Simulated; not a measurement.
All-electron atom: Nb+ in [Ar] 3d10 4s1.5 4p6 4d4 5p0.5 (fractional occupations, a model configuration).

Method: non-relativistic Kohn-Sham, PBE, spin-polarised, spherical densities, point nucleus; open shells are filled with parallel spins first (spin-orbit coupling, left out, can overturn this in heavy ions); relativity is left out, which matters for an element this heavy; computed with a radial shooting solver on a logarithmic mesh with Libxc functionals.

Energy parts (eV):
| part | energy |
|---|---|
| total | -102148.332 |
| kinetic | 102099.715 |
| electron-nucleus | -242920.741 |
| Hartree | 41841.222 |
| exchange-correlation | -3168.527 |

Orbitals (lengths in bohr, moments of r in powers of bohr):
| orbital | occ. | eigenvalue (eV) | <r^4> | <1/r> | <r> |
|---|---|---|---|---|---|
| 1s up | 1 | -18369.70 | 8.697e-06 | 40.49 | 0.03720 |
| 1s down | 1 | -18369.61 | 8.697e-06 | 40.49 | 0.03720 |
| 2s up | 1 | -2536.528 | 0.001665 | 9.106 | 0.1629 |
| 2s down | 1 | -2536.047 | 0.001665 | 9.107 | 0.1629 |
| 2p up | 3 | -2331.347 | 0.001122 | 9.098 | 0.1398 |
| 2p down | 3 | -2330.976 | 0.001121 | 9.098 | 0.1398 |
| 3s up | 1 | -429.9461 | 0.08699 | 3.138 | 0.4549 |
| 3s down | 1 | -429.6249 | 0.08678 | 3.137 | 0.4548 |
| 3p up | 3 | -351.9866 | 0.09141 | 3.043 | 0.4508 |
| 3p down | 3 | -351.6259 | 0.09109 | 3.043 | 0.4507 |
| 3d up | 5 | -209.5461 | 0.09883 | 2.856 | 0.4321 |
| 3d down | 5 | -209.0439 | 0.09799 | 2.857 | 0.4317 |
| 4s up | 1 | -65.8079 | 3.831 | 1.140 | 1.184 |
| 4s down | 0.5 | -62.7991 | 3.765 | 1.149 | 1.178 |
| 4p up | 3 | -44.2649 | 6.048 | 1.024 | 1.305 |
| 4p down | 3 | -41.0897 | 6.007 | 1.032 | 1.299 |
| 4d up | 4 | -12.6170 | 36.04 | 0.7063 | 1.886 |
| 5s up | 0 | -10.5792 | 233.7 | 0.3882 | 3.305 |
| 4d down | 0 | -9.4275 | 42.23 | 0.6949 | 1.935 |
| 5p up | 0.5 | -6.7751 | 579.5 | 0.3093 | 4.113 |
| 5d up | 0 | -2.7424 | 4832 | 0.1806 | 7.052 |

The highest occupied level is 5p up at -6.775 eV. The configuration is held as typed, so some empty levels lie below it. The electron density at the nucleus is 4.798e+04 e/bohr^3. Summed over all electrons, <r^2> = 45.15 bohr^2, which gives a Langevin (diamagnetic) susceptibility term of -35.8 x 10^-6 cm^3/mol. The spin density at the nucleus is 29.81 e/bohr^3 (1s 0.12, 2s -0.32, 3s 0.19, 4s 29.82). Virial ratio -V/T = 2.00048. Spin moment in Bohr magnetons: 5.

Time and hardware: the calculation behind this needed 0.26 s (wall time) on one thread (processor not recorded).
